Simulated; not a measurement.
Reactions of BClH₅NOSi (`N[SiH](Cl)BO`).

Computed with an electronic-structure code on PBE0-D4/def2-TZVP structures; ΔE is electronic, products minus reactants. CCSD(T)/CBS adds triple-zeta CCSD(T) − MP2 to the extrapolated MP2 energy (def2 sets, frozen cores). This one scheme is used for every species, atoms too. DFT in def2-TZVPP. Open shells (•) are unrestricted, without spin–orbit coupling. Spin–orbit coupling would lower the free atoms: a little for B, Cl, O, Si. One conformer a species, not always the lowest.

```csv
reaction,PBE0-D4 (kJ/mol),CCSD/CBS(def2) (kJ/mol),MP2/CBS(def2) (kJ/mol),HF/CBS(def2) (kJ/mol),CCSD(T)/CBS(def2) (kJ/mol)
`N[SiH](Cl)BO` → `N[Si]Cl` + `BO`,114,102,111,91,103
`N[SiH](Cl)BO` → B• + Cl• + 5 H• + N• + O• + Si•,3568,3523,3651,2590,3577
`N[SiH](Cl)BO` + CH₃OH → `N[SiH](O)Cl` + `CBO`,-232,-246,-258,-250,-245
`N[SiH](Cl)BO` + `[SiH3]SCS` → `OBCS[SiH3]` + `N[SiH](S)Cl`,-143,-148,-154,-156,-146
`N[SiH](Cl)BO` → `NB(Cl)O[SiH3]`,-144,-152,-153,-173,-149
`N[SiH](Cl)BO` + `N[SiH2]N` → `N[SiH2]N[SiH](N)Cl` + `BO`,-98,-106,-114,-110,-107
`N[SiH](Cl)BO` + H–F → `N[SiH](Cl)BF` + H₂O,7,5,9,-6,6
`N[SiH](Cl)BO` + `CO[SiH](N)O` → `N[Si@H](Cl)O[Si@@H](N)O` + `CBO`,-252,-266,-276,-271,-264
`N[SiH](Cl)BO` + `FC([SiH3])Cl` → `OBC(F)[SiH3]` + `N[SiH](Cl)Cl`,-186,-193,-200,-202,-190
`N[SiH](Cl)BO` → `NBO` + `[SiH]Cl`,127,117,134,101,120
```

Largest T1 diagnostic: 0.014, for B•.

Wall times of runs on species here (2 to 14 atoms): PBE0-D4/def2-TZVPP single point (22 runs), 0.15 to 7.5 s each on 2 to 4 threads, plus one NVIDIA H100 GPU for 2 of the runs; PBE0-D4/def2-TZVP vibrational analysis (18 runs), 0.8 s to 5.4 min each on 2 to 4 threads. They ran on various AMD EPYC, Arm Neoverse and Intel Xeon processors (where recorded). Some hosts and some GPUs were shared with other jobs. The program was a development build.
